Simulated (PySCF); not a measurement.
In(Cl)3(NH3) (Cl3H3InN), SMILES N.[Cl][In]([Cl])[Cl] (of its parts, which are bonded in the computed structure), neutral, multiplicity 1.

The structure is a stationary point at B3LYP-D3(BJ)/def2-SVP. The structure was generated by enumeration; whether it is a known compound was not checked. The def2 effective core potentials stand for the cores of In; spin–orbit coupling is left out.

Computed with B3LYP-D3(BJ)/def2-SVP in PySCF.

Frequencies are harmonic and unscaled.

Modes within 1.5 cm⁻¹ of each other (mostly degenerate sets) share a row, with their intensities summed.

```csv
mode,ν (cm⁻¹),IR (km/mol),Raman (Å⁴/amu),depolarisation,moving atoms (share of kinetic energy)
1–2,73,7.6,3.1,0.75,"N 47 %, Cl 27 %, H 22 %"
3–4,92,12.4,6.0,0.75,"Cl 82 %, In 17 %"
5,106,24.9,0.6,0.69,"Cl 57 %, In 38 %"
6,147,0.0,0.0,–,H 100 %
7,325,7.4,15.1,0.09,Cl 88 %
8,342,3.2,8.4,0.00,"N 66 %, H 16 %, Cl 10 %, In 9 %"
9–10,372,103.6,8.0,0.75,"Cl 70 %, In 29 %"
11–12,589,96.6,1.7,0.75,"H 84 %, N 15 %"
13,1162,183.4,1.2,0.41,"H 83 %, N 17 %"
14–15,1617,44.7,14.1,0.75,H 95 %
16,3450,25.0,93.1,0.01,H 98 %
17–18,3578,106.6,80.4,0.75,"H 92 %, N 8 %"
```
